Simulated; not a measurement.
`[Se]=C[TeH]` + `PS` → `PSC=[Se]` + H₂Te  (substitution at a C–Te bond)

Calculated with an electronic-structure code (gas phase, PBE0-D4/def2-TZVP geometries, no zero-point term in ΔE). CCSD(T)/CBS adds triple-zeta CCSD(T) − MP2 to the extrapolated MP2 energy (def2 sets, frozen cores). This one scheme is used for every species. DFT in def2-TZVPP. HSE06 is defined as in plane-wave codes. Elements past krypton have def2 core potentials. For Se, Te outer-core shells are correlated without core-valence functions, which leaves a few kJ/mol of doubt a bond. Scalar relativity is left out up to krypton. One conformer a species, not always the lowest.

`[Se]=C[TeH]`:

Cartesian coordinates in Å:
```
Se 0.780 -0.536 -2.095
C 0.084 -0.351 -0.494
Te 0.259 1.332 0.682
H -0.493 -1.150 -0.033
H -0.630 0.705 1.940
```

`PS`:

```xyz
5

P    -0.104   -0.121    0.786
S     0.237   -0.102   -1.302
H    -1.320    0.611    0.781
H     0.671    1.024    1.108
H     0.516   -1.413   -1.372
```

`PSC=[Se]`:

Z-matrix (Å, degrees):
```
P
S 1 2.128
H 1 1.419 2 96.4
H 1 1.419 2 96.4 3 94.1
C 2 1.716 1 100.5 3 132.9
Se 5 1.760 2 123.5 1 179.9
H 5 1.090 2 114.7 1 -0.1
```

H₂Te:

Cartesian coordinates in Å:
```
Te 0.242 -0.147 -0.724
H -0.793 -0.890 0.332
H 0.551 1.037 0.392
```

Q: Is it downhill or uphill in electronic energy at CCSD(T)/CBS, and by how much? (Estimate.)

A: Computed: Nearly level: ΔE = -0.4 kcal/mol.

Q: What do these levels give: PBE0-D4, ωB97M-V, HSE06, MP2/def2-TZVPP, CCSD(T)/def2-TZVPP, HF/CBS(def2)? (An estimate is asked.)

A: Computed: PBE0-D4 -2.7, ωB97M-V -2.5, HSE06 -2.3, MP2/def2-TZVPP -0.9, CCSD(T)/def2-TZVPP -1.1, HF/CBS(def2) -1.3 kcal/mol.

Largest T1 diagnostic among the species: 0.017.

At CCSD(T), def2-SVP lies −3.1 kcal/mol from the extrapolated value and def2-TZVPP −0.7 kcal/mol. Leaving LDA and LC-ωPBE aside and taking each functional with its dispersion term where it has one, the values, not all of them listed here, spread over 1.4 kcal/mol, from revPBE-D4 to B2PLYP. LDA lies −2.3 kcal/mol from PBE without D4.

Wall-clock times of runs on species here (3 to 7 atoms): revPBE-D4/def2-TZVPP single point (4 runs), 0.3 to 3.3 s each; PBE0-D4/def2-TZVPP single point (4 runs), 0.25 to 6 s each; CCSD(T)/def2-SVP single point (4 runs), 0.25 to 7 s each; B97M-V/def2-TZVPP single point (4 runs), 0.9 to 17 s each; PBE0-D4/def2-TZVP relaxation (4 runs), 1.4 to 50 s each; PBE0-D4/def2-TZVP vibrational analysis (4 runs), 1.5 s to 3.2 min each. They ran on 2 threads of Arm Neoverse V1 or Arm Neoverse V2 (where recorded). Some hosts were shared with other jobs. The program was a development build.
